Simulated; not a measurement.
## Ligand exchange: Si(CH3)2(SiH3)Cl + C4H9Cl → Si(CH3)(SiH3)Cl2 + C5H12

Species: Si(CH3)2(SiH3)Cl, singlet; C4H9Cl (2-chloro-2-methylpropane) `CC(C)(C)Cl`, singlet; Si(CH3)(SiH3)Cl2, singlet; C5H12 (neopentane) `CC(C)(C)C`, singlet. The partners trade CH3 for Cl: Si–CH3 and C–Cl bonds give way to Si–Cl and C–CH3.

Shapes, held fixed at every level: PBE0-D4/def2-TZVP. Programs: an electronic-structure code. Electronic energies: no zero-point or thermal term.

```
               level                    kind  ΔE (kJ/mol)  less CCSD(T)/CBS estimate
       HF/def2-TZVPP            Hartree–Fock       -106.9                       -4.3
   PBE-D4/def2-TZVPP                     GGA        -96.5                       +6.1
 B3LYP-D4/def2-TZVPP           global hybrid        -99.9                       +2.7
  wB97M-V/def2-TZVPP  range-separated hybrid       -102.3                       +0.3
      MP2/def2-TZVPP     perturbation theory       -106.3                       -3.7
     CCSD/def2-TZVPP   coupled cluster or CI       -104.3                       -1.7
CCSD(T)/CBS estimate   coupled cluster or CI       -102.6                        0.0
```

The highest level, CCSD(T)/CBS estimate, gives ΔE = -102.6 kJ/mol; the levels span -106.9 to -96.5. The column of differences is taken from that level and isn't an error. No measured value is set beside it here. The CBS estimate extrapolates MP2 from def2-TZVPP and def2-QZVPP and adds CCSD(T) − MP2 in the triple-zeta set, cores frozen.

Cost: 18 of the runs behind this (inputs of 11 to 17 atoms) took 2 s to 3.5 min of wall time each (median 12 s), on 2 to 4 threads of AMD EPYC 7R13 or Intel Xeon 6975P-C (where recorded), plus one NVIDIA H100 GPU for 8 of the runs. Some hosts and some GPUs were shared, and the program was a development build.
